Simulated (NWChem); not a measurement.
```tsv
	SMILES	formula	geometry optimised at
A	C1OC(=O)[Si@@H]1F	C2H3FO2Si	PBE-D3(BJ)/def2-SVP
B	[CH3][Zn][CH3]	C2H6Zn	PBE0/def2-SVP
C	[CH3][Ta](=[NH])([F])[F]	CH4F2NTa	PBE0/def2-SVP
D	C=C(Cl)CC	C4H7Cl	B3LYP/6-31G* (spherical d)
```

Rank by dipole moment, lowest first, as NWChem gives it at BP86/def2-SVP; def2 core potentials past Kr. Flexible species stand in one conformer each, which need not be the lowest.

B (0.00 D), C (1.13 D), D (1.50 D), A (3.49 D)
